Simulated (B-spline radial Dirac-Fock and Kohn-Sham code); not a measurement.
Model: multi-electron Dirac-Fock with separately optimised hole states, Breit and Lamb-shift corrections added in first order. Program: an atomic code on a B-spline grid. Free neutral atoms up to Cf, the lines Kα1, Kβ1, Lα1, Lβ1, Lβ2, Lγ1, Lℓ and Mα1 where both subshells are closed (so no Lα of most 3d metals and no Mα of most lanthanides); Na, Y were not searched.

Q: Rn Lβ1 is computed at 14315.5 eV. Which of the searched lines of other elements lie within 126 eV and could overlap it in an energy-dispersive spectrum?

A: Tl Lγ1 at 14288.4 eV (-27); Pu Lα1 at 14277.0 eV (-38).
